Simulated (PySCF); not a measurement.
Geometries of 2 isomers of C2H7BFN, from PySCF, PBE0-D3(BJ)/def2-SVP geometry optimisation, gas phase. One conformer each, no zero-point energy, no frequencies.

Question: Which is lower in electronic energy at this level?
A.
```xyz
12
angstrom
C      1.565    0.102   -0.581
N      0.834   -0.267    0.600
B     -0.548   -0.256    0.822
C     -1.659    0.177   -0.201
F     -0.946   -0.663    2.046
H      0.872    0.452   -1.358
H      2.282    0.919   -0.388
H      2.132   -0.745   -1.004
H      1.410   -0.579    1.375
H     -2.325   -0.678   -0.405
H     -2.292    0.956    0.255
H     -1.288    0.556   -1.162
```
B.
```xyz
12
angstrom
C     -0.227    1.468    0.273
N      0.025    0.058    0.100
C     -1.133   -0.791    0.209
B      1.300   -0.455   -0.152
F      2.347    0.375   -0.242
H      0.711    2.030    0.185
H     -0.667    1.675    1.265
H     -0.933    1.843   -0.489
H     -1.604   -0.703    1.205
H     -0.849   -1.840    0.054
H     -1.898   -0.525   -0.543
H      1.479   -1.642   -0.292
```

Answer: A. That is `CNB(C)F`, 15.7 kcal/mol below the other.

```json
{"SMILES": "CNB(C)F", "atoms numbered as above": "[CH3:1][NH:2][B:3]([CH3:4])[F:5]", "E (Eh)": "-259.50593", "relative (kcal/mol)": "0.0", "relative (kJ/mol)": "0.0", "dipole (D)": "2.18"}
{"SMILES": "CN(C)BF", "atoms numbered as above": "[CH3:1][N:2]([CH3:3])[BH:4][F:5]", "E (Eh)": "-259.48096", "relative (kcal/mol)": "15.7", "relative (kJ/mol)": "65.6", "dipole (D)": "2.34"}
```

As drawn, the lower has an N–H bond, which the higher lacks.

Of two timed runs behind this (PBE0-D3(BJ)/def2-SVP geometry optimisation; inputs of 12 atoms), the shorter took 21 s of wall time and the longer 26 s, on one thread of Intel Xeon 6975P-C (where recorded). Some hosts were shared with other jobs.
